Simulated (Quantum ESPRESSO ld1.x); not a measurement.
Results of a calculation; reference values are marked as such.
U33+, configuration [Kr] 4d10 4f13. Level of theory: Dirac Kohn-Sham, relativistic LDA (MacDonald-Vosko exchange, VWN5 correlation), spin-unpolarised, spherical densities, point nucleus; open shells fill j = l - 1/2 first (ld1.x of Quantum ESPRESSO 7.5).

Radial electron density D(r) = 4 pi r^2 rho(r):

r (bohr)  D(r) (e/bohr)
0.001043          24.19
0.001347          33.41
0.00174           45.41
0.002266          60.94
0.002927          78.84
0.003781          98.51
0.004923          118.3
0.00636           133.6
0.008215          141.3
0.0107            139.2
0.01382           130.4
0.01785           124.0
0.02324           131.7
0.03002           154.4
0.03878           174.8
0.0505            169.8
0.06523           147.3
0.08427           145.6
0.1097            167.6
0.1417            157.1
0.1831            114.0
0.2365            105.4
0.308             115.9
0.3978            81.79
0.5139            30.85
0.6691            5.343
0.8643           0.4142
1.117           0.01130

D(r) has 4 maxima, at r = 0.00883, 0.0423, 0.119, 0.296 bohr, and minima at 0.0181, 0.0753, 0.217 bohr, inside which lie 2.06, 10.96, 30.69 electrons.

The calculation behind this took 0.81 s of wall time on one thread (processor not recorded).
